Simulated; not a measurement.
Species: the protactinium ion Pa1.25+. Configuration: [Rn] 5f(up 1, down 1) 6d(up 1, down 0.75) (fractional occupations, a model configuration). Method: scalar-relativistic Kohn-Sham, SCAN, spin-polarised, spherical densities, finite nucleus; meta-GGA in the generalised Kohn-Sham scheme; Fermi nuclear charge, rms radius 5.6995 fm; computed with a radial shooting solver on a logarithmic mesh with Libxc functionals.

Normalised radial functions P(r) = r R(r), r in bohr:

r	6p up	6p down
0.001408	0.0035	0.0035
0.002239	0.0072	0.0072
0.003589	0.0151	0.0151
0.005709	0.0304	0.0305
0.009152	0.0589	0.0590
0.01456	0.1022	0.1025
0.02315	0.1480	0.1483
0.03711	0.1434	0.1437
0.05903	0.0099	0.0100
0.09463	-0.1950	-0.1953
0.1505	-0.1072	-0.1074
0.2413	0.2772	0.2777
0.3838	0.0467	0.0468
0.6103	-0.4599	-0.4608
0.9785	0.1642	0.1646
1.556	0.8558	0.8580
2.495	0.5485	0.5471
3.968	0.1145	0.1128
6.361	0.0055	0.0053
10.12	0.0000	0.0000

6p up: eigenvalue -29.580 eV, 4 radial nodes at r = 0.0604, 0.172, 0.397, 0.908 bohr, <r> = 1.87 bohr, 90 % of the charge inside 2.70 bohr. 6p down: eigenvalue -29.546 eV, 4 radial nodes at r = 0.0604, 0.172, 0.397, 0.908 bohr, <r> = 1.86 bohr, 90 % of the charge inside 2.69 bohr.

Run time: the calculation behind this needed 0.43 s (wall time) on one thread (processor not recorded).
